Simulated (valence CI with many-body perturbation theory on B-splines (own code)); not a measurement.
The numbers below are computed, except where a source is named.
## Hs43+: what the settings do

Method: valence CI with perturbative core correlation (CI+MBPT): five valence electrons over a frozen Dirac-Fock core [Kr] 4d10 4f14, radial functions for each j: 6 s, 6 p, 5 d, 3 f, 1 g, with the one-electron correlation potential Σ1 (screened to all orders), the two-electron term Σ2, the three-electron term Σ3, Breit, model QED; selected single and double excitations, second order for the rest, scaled by the run's own slope (own B-spline code, finite nucleus).

No measured spectrum was set against this ion. As an estimate, large intervals hold to a few tenths of a per cent, small ones and those within an open d or f shell to about a per cent. The list stops below the first excitations out of the core. The start configuration was taken from a lighter ion of the sequence.

The reference run has the lowest level (5s^2 5p1/2^2 5p3/2) J=3/2 and an ionisation energy of 1710.31 eV. Its largest variational space holds 9998 state functions.

Levels are named by their leading jj configuration (3d3/2^4 stands for four electrons in 3d with j = 3/2), which in mixed levels can hold well under half, so a name can repeat and another be missing.

Changed runs:
A. box radius (bohr) 3.3938 → 4.84; cutoff of virtual states (hartree) 23328 → 128000
B. cutoff of virtual states (hartree) 23328 → 128000
C. lowest core n in screening and Σ2 2 → 1; selection threshold (hartree) 2e-08 → 2e-07
D. start configuration 5s2 5p3 → 5s2 6p3 (bad on purpose)

Excitation energies of the reference run in cm⁻¹, and shifts in cm⁻¹:

```json
{"Level": "(5s^2 5p1/2^2 5d3/2) J=3/2", "Reference": "1261240", "A": "+2.4", "B": "+4.2", "C": "-0.1"}
{"Level": "(5s^2 5p1/2^2 5d5/2) J=5/2", "Reference": "1596340", "A": "+2.2", "B": "+4.5", "C": "-0.1"}
{"Level": "(5s^2 5p1/2 5p3/2^2) J=3/2", "Reference": "1639590", "A": "+19", "B": "+17", "C": "-0.7"}
{"Level": "(5s^2 5p1/2 5p3/2^2) J=5/2", "Reference": "1673440", "A": "+19", "B": "+17", "C": "-0.9"}
{"Level": "(5s^2 5p1/2 5p3/2^2) J=1/2", "Reference": "1719910", "A": "+19", "B": "+17", "C": "+0.2"}
{"Level": "(5s 5p1/2^2 5p3/2^2) J=5/2", "Reference": "2474420", "A": "+15", "B": "+14", "C": "-0.8"}
{"Level": "(5s 5p1/2^2 5p3/2^2) J=1/2", "Reference": "2574500", "A": "+15", "B": "+14", "C": "-0.3"}
{"Level": "(5s 5p1/2^2 5p3/2^2) J=3/2", "Reference": "2581700", "A": "+15", "B": "+14", "C": "-1.3"}
{"Level": "Ionisation energy (eV)", "Reference": "1710.31", "A": "-0.00052", "B": "+0.00044", "C": "0"}
```

Run D: It gave no result: the start configuration must fill the lowest shells above the core. The program said: "6p is not the lowest shell of its kind above the core".

Run times: 4 of the runs behind this took 77 s to 1.8 min of wall time each, on one thread of Arm Neoverse V1. The hosts were shared with other jobs, which can slow a run.
